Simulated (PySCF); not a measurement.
PySCF input (MN15/def2-TZVPD):

```python
from pyscf import gto, scf, dft

mol = gto.M(
    atom='''
    Te   -0.00000000   -0.00000000   -0.03140517
    H     0.00000000    0.00000000    1.63306904
    ''',
    basis='def2-tzvpd',
    ecp='def2-tzvp',
    charge=0,
    spin=1,
    symmetry='C2v',
    verbose=4,
)

mf = dft.UKS(mol, xc='mn15').density_fit(auxbasis='def2-universal-jkfit')
mf.grids.level = 4
mf.conv_tol = 1e-9
mf.max_cycle = 100
mf.max_memory = 1500
mf.kernel()
if not mf.converged:
    mf = mf.newton()
    mf.kernel(mf.make_rdm1())
mf.analyze()
```

Output:

```
ECP def2-tzvp not found for  H
PySCF version 2.14.0

[INPUT] verbose = 4
[INPUT] num. atoms = 2
[INPUT] num. electrons = 25
[INPUT] charge = 0
[INPUT] spin (= nelec alpha-beta = 2S) = 1
[INPUT] symmetry C2v subgroup None
[INPUT] Mole.unit = angstrom
[INPUT] Symbol           X                Y                Z      unit          X                Y                Z       unit  Magmom
[INPUT]  1 Te     0.000000000000   0.000000000000  -0.031405170000 AA    0.000000000000   0.000000000000  -0.059347170195 Bohr   0.0
[INPUT]  2 H      0.000000000000   0.000000000000   1.633069040000 AA    0.000000000000   0.000000000000   3.086053228106 Bohr   0.0

nuclear repulsion = 7.63018915269345
point group symmetry = Coov, use subgroup C2v
symmetry origin: [0.00000000e+00 0.00000000e+00 7.13104197e-09]
symmetry axis x: [1. 0. 0.]
symmetry axis y: [0. 1. 0.]
symmetry axis z: [0. 0. 1.]
num. orbitals of irrep A1 = 30
num. orbitals of irrep A2 = 6
num. orbitals of irrep B1 = 16
num. orbitals of irrep B2 = 16
number of shells = 24
number of NR pGTOs = 112
number of NR cGTOs = 68
basis = def2-tzvpd
ecp = def2-tzvp

******** <class 'pyscf.df.df_jk.DFSymAdaptedUKS'> ********
method = DFSymAdaptedUKS
initial guess = minao
damping factor = 0
level_shift factor = 0
DIIS = <class 'pyscf.scf.diis.CDIIS'>
diis_start_cycle = 1
diis_space = 8
diis_damp = 0
SCF conv_tol = 1e-09
SCF conv_tol_grad = None
SCF max_cycles = 100
direct_scf = False
number electrons alpha = 13  beta = 12
XC library pyscf.dft.libxc version 7.1.2
    S. Lehtola, C. Steigemann, M. J. T. Oliveira, and M. A. L. Marques,  SoftwareX 7, 1–5 (2018)
XC functionals = mn15
    H. S. Yu, X. He, S. L. Li, and D. G. Truhlar,  Chem. Sci. 7, 5032–5051 (2016)
    H. S. Yu, X. He, S. L. Li, and D. G. Truhlar,  Chem. Sci. 7, 5032–5051 (2016)
radial grids:
    Treutler-Ahlrichs [JCP 102, 346 (1995); DOI:10.1063/1.469408] (M4) radial grids

becke partition: Becke, JCP 88, 2547 (1988); DOI:10.1063/1.454033
pruning grids: <function nwchem_prune>
grids dens level: 4
symmetrized grids: C2v
atomic radii adjust function: <function treutler_atomic_radii_adjust>
small_rho_cutoff = 0
Freeze 0 electrons in irreps []
    25 free electrons in irreps A1 A2 B1 B2
[...]
beta  HOMO (B1) = -0.25511219683982  LUMO (B2) = -0.129326403372106
  HOMO = -0.25511219684  LUMO = -0.129326403372  gap/eV = 3.42281
Extra cycle  E= -267.964553740021  delta_E= -1.88e-12  |g|= 4.6e-07  |ddm|= 2.83e-06
converged SCF energy = -267.964553740021  <S^2> = 0.75445256  2S+1 = 2.0044476
**** SCF Summaries ****
Total Energy =                        -267.964553740021188
Nuclear Repulsion Energy =               7.630189152693451
One-electron Energy =                 -481.985467618398161
Two-electron Energy =                  206.390724725683526
Two-electron Coulomb Energy =          226.778399825828814
DFT Exchange-Correlation Energy =      -20.387675100145294
HOMO-LUMO gap [eV] =                     3.422805781881966
Wave-function symmetry = B2
alpha occupancy for each irrep:     A1   A2   B1   B2
                                     6    1    3    3
beta  occupancy for each irrep:     A1   A2   B1   B2
                                     6    1    3    2
**** MO energy ****
alpha MO #1 (A1 #1), energy= -6.04041799010645 occ= 1
alpha MO #2 (B2 #1), energy= -4.28408692000575 occ= 1
alpha MO #3 (A1 #2), energy= -4.28023780993772 occ= 1
alpha MO #4 (B1 #1), energy= -4.26770756674555 occ= 1
alpha MO #5 (A1 #3), energy= -1.64185246996261 occ= 1
alpha MO #6 (B2 #2), energy= -1.64067287981555 occ= 1
alpha MO #7 (A2 #1), energy= -1.63026981275329 occ= 1
alpha MO #8 (B1 #2), energy= -1.6260245786035 occ= 1
alpha MO #9 (A1 #4), energy= -1.62429090292187 occ= 1
alpha MO #10 (A1 #5), energy= -0.6896340051959 occ= 1
alpha MO #11 (A1 #6), energy= -0.395703910855073 occ= 1
alpha MO #12 (B2 #3), energy= -0.307685164942879 occ= 1
alpha MO #13 (B1 #3), energy= -0.267712866374175 occ= 1
alpha MO #14 (A1 #7), energy= 0.00125309036164989 occ= 0
alpha MO #15 (A1 #8), energy= 0.045830547843642 occ= 0
alpha MO #16 (A1 #9), energy= 0.054252515800794 occ= 0
alpha MO #17 (B2 #4), energy= 0.0559879897418769 occ= 0
alpha MO #18 (B1 #4), energy= 0.0609566996165123 occ= 0
alpha MO #19 (B2 #5), energy= 0.0969320289833737 occ= 0
alpha MO #20 (B1 #5), energy= 0.106854195947959 occ= 0
alpha MO #21 (A2 #2), energy= 0.107330807595883 occ= 0
alpha MO #22 (A1 #10), energy= 0.108321558755324 occ= 0
alpha MO #23 (A1 #11), energy= 0.184780556667934 occ= 0
alpha MO #24 (A1 #12), energy= 0.205022575431675 occ= 0
alpha MO #25 (B2 #6), energy= 0.232499413620782 occ= 0
alpha MO #26 (B1 #6), energy= 0.245379002882268 occ= 0
alpha MO #27 (B2 #7), energy= 0.267556279330032 occ= 0
alpha MO #28 (B1 #7), energy= 0.27471905186002 occ= 0
alpha MO #29 (A1 #13), energy= 0.321912331721491 occ= 0
alpha MO #30 (A1 #14), energy= 0.35993088903206 occ= 0
alpha MO #31 (A2 #3), energy= 0.366804724748888 occ= 0
alpha MO #32 (B2 #8), energy= 0.367268170877037 occ= 0
alpha MO #33 (B1 #8), energy= 0.388864724419093 occ= 0
alpha MO #34 (A1 #15), energy= 0.391149306259343 occ= 0
alpha MO #35 (A1 #16), energy= 0.536899772546081 occ= 0
alpha MO #36 (A1 #17), energy= 0.646855539613715 occ= 0
alpha MO #37 (B2 #9), energy= 0.788945361775094 occ= 0
alpha MO #38 (B1 #9), energy= 0.792204796410392 occ= 0
alpha MO #39 (A1 #18), energy= 0.792322205028971 occ= 0
alpha MO #40 (A2 #4), energy= 0.794161995809304 occ= 0
alpha MO #41 (B2 #10), energy= 0.812232184814472 occ= 0
alpha MO #42 (B1 #10), energy= 0.839163832040763 occ= 0
alpha MO #43 (A1 #19), energy= 0.951396047837153 occ= 0
alpha MO #44 (B2 #11), energy= 1.01708485076371 occ= 0
alpha MO #45 (B1 #11), energy= 1.05830419450626 occ= 0
alpha MO #46 (A1 #20), energy= 1.16573075426597 occ= 0
alpha MO #47 (A1 #21), energy= 1.3932198448079 occ= 0
alpha MO #48 (B2 #12), energy= 1.39460466556812 occ= 0
alpha MO #49 (A2 #5), energy= 1.40031100546332 occ= 0
alpha MO #50 (A1 #22), energy= 1.42342256304091 occ= 0
alpha MO #51 (B1 #12), energy= 1.42438237342477 occ= 0
alpha MO #52 (B2 #13), energy= 1.69872539935679 occ= 0
alpha MO #53 (B1 #13), energy= 1.70823994480175 occ= 0
alpha MO #54 (A1 #23), energy= 2.20726888553977 occ= 0
alpha MO #55 (A1 #24), energy= 2.61935044086558 occ= 0
alpha MO #56 (A1 #25), energy= 2.78269670843302 occ= 0
alpha MO #57 (A2 #6), energy= 2.78327297711615 occ= 0
alpha MO #58 (B2 #14), energy= 2.78429250624429 occ= 0
alpha MO #59 (B1 #14), energy= 2.78441873467339 occ= 0
alpha MO #60 (B2 #15), energy= 2.83873745005057 occ= 0
alpha MO #61 (B1 #15), energy= 2.85735854798403 occ= 0
alpha MO #62 (A1 #26), energy= 2.99752861692234 occ= 0
alpha MO #63 (A1 #27), energy= 3.82595222473814 occ= 0
alpha MO #64 (B2 #16), energy= 38.1375707110971 occ= 0
alpha MO #65 (B1 #16), energy= 38.1519920066468 occ= 0
alpha MO #66 (A1 #28), energy= 38.2432847759068 occ= 0
alpha MO #67 (A1 #29), energy= 39.8991215509307 occ= 0
alpha MO #68 (A1 #30), energy= 104.679065011185 occ= 0
beta  MO #1 (A1 #1), energy= -6.04110559791257 occ= 1
beta  MO #2 (B2 #1), energy= -4.28231801311918 occ= 1
beta  MO #3 (A1 #2), energy= -4.27948161324494 occ= 1
beta  MO #4 (B1 #1), energy= -4.26707815992535 occ= 1
beta  MO #5 (A1 #3), energy= -1.63736832795667 occ= 1
beta  MO #6 (B2 #2), energy= -1.63630255356215 occ= 1
beta  MO #7 (A2 #1), energy= -1.62632836632987 occ= 1
beta  MO #8 (B1 #2), energy= -1.6255119988666 occ= 1
beta  MO #9 (A1 #4), energy= -1.6226821130085 occ= 1
beta  MO #10 (A1 #5), energy= -0.65403176520322 occ= 1
beta  MO #11 (A1 #6), energy= -0.387159473253265 occ= 1
beta  MO #12 (B1 #3), energy= -0.25511219683982 occ= 1
beta  MO #13 (B2 #3), energy= -0.129326403372106 occ= 0
beta  MO #14 (A1 #7), energy= 0.00767849558201572 occ= 0
beta  MO #15 (A1 #8), energy= 0.0538632180828822 occ= 0
beta  MO #16 (B2 #4), energy= 0.0613328990500479 occ= 0
beta  MO #17 (B1 #4), energy= 0.0614082331235588 occ= 0
beta  MO #18 (A1 #9), energy= 0.0627064394069157 occ= 0
beta  MO #19 (B1 #5), energy= 0.106521208433142 occ= 0
beta  MO #20 (B2 #5), energy= 0.120772566352421 occ= 0
beta  MO #21 (A2 #2), energy= 0.123781946449775 occ= 0
beta  MO #22 (A1 #10), energy= 0.13998262149609 occ= 0
beta  MO #23 (A1 #11), energy= 0.191541054873599 occ= 0
beta  MO #24 (A1 #12), energy= 0.207779501746086 occ= 0
beta  MO #25 (B1 #6), energy= 0.248265107306183 occ= 0
beta  MO #26 (B2 #6), energy= 0.269604724761998 occ= 0
beta  MO #27 (B1 #7), energy= 0.274079996081564 occ= 0
beta  MO #28 (B2 #7), energy= 0.286009766048271 occ= 0
beta  MO #29 (A1 #13), energy= 0.329305907932067 occ= 0
beta  MO #30 (B1 #8), energy= 0.394110503815686 occ= 0
beta  MO #31 (A1 #14), energy= 0.396313791049931 occ= 0
beta  MO #32 (A2 #3), energy= 0.396596180380506 occ= 0
beta  MO #33 (B2 #8), energy= 0.398509024875227 occ= 0
beta  MO #34 (A1 #15), energy= 0.39923724088153 occ= 0
```
